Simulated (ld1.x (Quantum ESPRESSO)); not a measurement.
**Scattering properties, TM potential for tellurium**

```
Element                 : tellurium (Te)
Generator               : ld1.x (Quantum ESPRESSO) 7.5
Type                    : norm-conserving Troullier–Martins (Kleinman–Bylander form)
Functional              : revPBE
Relativity              : scalar-relativistic
Frozen core             : [Kr] 4d10
Valence charge          : 6
Reference configuration : 5s2 5p2 (charge +2)
Partial waves           : 5p (bound): rc 0.85 bohr; 5d channel at -0.15 Ry: rc 1.30 bohr; 5s (bound): rc 1.70 bohr
Local potential         : the s channel
Core correction         : a·sin(br)/r model core, default radius (core density twice the valence density)
```

The phase is arctan(r·u′/u) with u = r·R(r), unwrapped; energies in Ry, scanned from -4 to 5 Ry. A pole is an energy at which the radial function vanishes at the test radius. The pseudo phase is shifted by a multiple of π to meet the all-electron one at the reference energy, and phase errors are pseudo minus all-electron; the curves can meet again beyond the range given. Levels narrower than the energy grid can be missing from the lists of poles.

```
channel  radius (bohr)  reference energy (Ry)  poles, all-electron  poles, pseudo  unbroken range about the reference energy with phases within 0.05 rad  phase error 1 Ry above the reference energy (rad)
      s           1.85                  -2.40                 2.58           4.33                                       not even at the reference energy                                             +1.717
      p           1.85                  -1.63                 4.77          -0.21                                       not even at the reference energy                                             +1.011
      d           1.85                  -0.15                 none           0.18                                       not even at the reference energy                                             +0.619
```

A Bessel basis up to 400 Ry misses an occupied level by 1.94 Ry, so cutoffs and ghosts were not judged. The potential misses its own reference levels by up to 22.2 eV, so it is not fit for use. The 5p radius (0.85 bohr) lies inside the outermost node of the all-electron wave (0.99 bohr), which a nodeless pseudo-wave cannot match soundly.

Phases in the p channel:

| E (Ry) | all-electron | pseudo |
| --- | --- | --- |
| -4.00 | 1.166 | 1.253 |
| -3.76 | 1.140 | 1.241 |
| -3.52 | 1.111 | 1.227 |
| -3.28 | 1.076 | 1.212 |
| -3.04 | 1.034 | 1.196 |
| -2.80 | 0.984 | 1.177 |
| -2.56 | 0.923 | 1.155 |
| -2.32 | 0.846 | 1.130 |
| -2.08 | 0.748 | 1.100 |
| -1.84 | 0.623 | 1.065 |
| -1.60 | 0.462 | 1.021 |
| -1.36 | 0.259 | 0.965 |
| -1.12 | 0.019 | 0.888 |
| -0.88 | -0.237 | 0.770 |
| -0.64 | -0.479 | 0.536 |
| -0.40 | -0.684 | -0.305 |
| -0.16 | -0.848 | -1.738 |
| 0.08 | -0.976 | -2.155 |
| 0.32 | -1.076 | -2.397 |
| 0.56 | -1.154 | -2.623 |
| 0.80 | -1.217 | -2.869 |
| 1.04 | -1.268 | -3.132 |
| 1.28 | -1.310 | -3.393 |
| 1.52 | -1.346 | -3.627 |
| 1.76 | -1.377 | -3.819 |
| 2.00 | -1.403 | -3.972 |
| 2.24 | -1.426 | -4.091 |
| 2.48 | -1.447 | -4.185 |
| 2.72 | -1.465 | -4.260 |
| 2.96 | -1.481 | -4.321 |
| 3.20 | -1.496 | -4.370 |
| 3.44 | -1.510 | -4.412 |
| 3.68 | -1.522 | -4.447 |
| 3.92 | -1.534 | -4.478 |
| 4.16 | -1.545 | -4.504 |
| 4.40 | -1.556 | -4.527 |
| 4.64 | -1.565 | -4.547 |
| 4.88 | -1.575 | -4.565 |

Timing: the run behind this took 8.3 s of wall time on one thread (processor not recorded).
